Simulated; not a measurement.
Someone proposes this structure and relaxes it. CH5AlO (intended: SMILES O[CH2][AlH2]), flat 2D drawing with 0.05 A of noise.

```xyz
8

O      1.8653    -0.6143    -0.0635
C      0.2908    -0.2279     0.0138
Al    -1.2300     0.2983     0.0757
H      2.6970    -0.0321     0.0710
H     -0.0683    -1.3602     0.0014
H      0.6303     0.8575    -0.0164
H     -1.7250     1.8411    -0.0298
H     -2.4600    -0.7625    -0.0522
```
Charge 0, spin multiplicity 1.

### Question
Where does a relaxation with PBE/def2-TZVP, restricted as run take it?

### Answer
After 24 energy evaluations the energy has fallen by 131.2 kcal/mol and it rearranges. Against the intended bonding: Newly counted as bonds: O1–Al3 (3.23 → 2.00 Å). The end point (C1): minimum.

Final geometry:
```xyz
8

O      0.7714    -0.3478     0.7223
C      0.4148    -0.4057    -0.7802
Al    -1.0549     0.3443     0.2743
H      1.4701     0.3146     0.8617
H      0.5110    -1.4562    -1.0721
H      1.1160     0.2211    -1.3425
H     -1.0418     1.9313     0.4618
H     -2.1865    -0.6017     0.8748
```

The intended structure (SMILES O[CH2][AlH2]) lies 5.93 kcal/mol higher at this level. Bonds are judged by distance (1.2 times the sum of covalent radii, 1.32 for bridging hydrogen, 1.5 where pieces are held stiffly; atoms across a flat four-ring of two O, N, S or halogen bridges, and doubly bridged s-block atoms, are not joined).
